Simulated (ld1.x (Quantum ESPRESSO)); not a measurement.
## Transferability test, TM potential for berkelium

berkelium, norm-conserving Troullier–Martins (Kleinman–Bylander form), made with ld1.x (Quantum ESPRESSO) 7.5 (LDA (PZ), fully relativistic). Core [Xe] 4f14 5d10 6s2, reference 5f8 6p6 6d1 7s2 7p0. Waves: 7s (bound): rc 3.35 bohr; 6d (bound): rc 4.05 bohr; 5f (bound): rc 1.00 bohr; 6p (bound): rc 2.60 bohr. Local part: the p channel. Core correction: none.

Open shells are filled in proportion to 2j + 1 (rel_dist='average').

Energies are relative to the spin-unpolarised reference configuration 5f8 6p6 6d1 7s2 7p0; without spin polarisation the order of configurations can differ from experiment. Not all tests gave a result: 1 of 7 tests not solved or not reliable. Left out of the table: 5f9 6p6 6d0 7s0 7p2 (solver errors, printed error -1915 eV). The p channel is local and has no spin–orbit splitting in the pseudo-atom.

| valence configuration | charge | ΔE all-electron (eV) | error AE − PS (meV) |
| --- | --- | --- | --- |
| 5f9 6p6 6d0 7s2 7p0 | 0 | -3.917 | -98 |
| 5f9 6p6 6d0 7s1 7p0 | +1 | 2.890 | -137 |
| 5f9 6p6 6d0 7s0 7p0 | +2 | 15.351 | -230 |
| 5f7 6p6 6d0 7s0 7p0 | +4 | 79.408 | +395 |
| 5f9 6p6 6d0.5 7s1.5 7p0 | 0 | -2.396 | -110 |
| 5f9 6p6 6d1 7s0 7p0 | +1 | 5.655 | -165 |

Levels in the configuration 5f9 6p6 6d0 7s0 7p0:

```
   level  all-electron (eV)  pseudo (eV)
5f j=5/2            -18.519      -18.296
5f j=7/2            -17.046      -16.848
6p j=1/2            -47.532      -38.637
6p j=3/2            -35.242      -38.637
```

These tests converged, but a pseudo level misses the all-electron one widely, so the file describes the atom poorly there or has found another state: 5f9 6p6 6d0 7s2 7p0: 6p by 8.9 eV; 5f9 6p6 6d0 7s1 7p0: 6p by 8.9 eV; 5f9 6p6 6d0 7s0 7p0: 6p by 8.9 eV; 5f7 6p6 6d0 7s0 7p0: 6p by 10.1 eV (a node warning on the way); 5f9 6p6 6d0.5 7s1.5 7p0: 6p by 8.9 eV; 5f9 6p6 6d1 7s0 7p0: 6p by 8.8 eV.

A Bessel basis up to 400 Ry misses an occupied level by 0.71 Ry, so cutoffs and ghosts were not judged. The potential misses its own reference levels by up to 9.1 eV, so it is not fit for use.

Run time: the calculation behind this took 4.5 s (wall time) on one thread (processor not recorded).
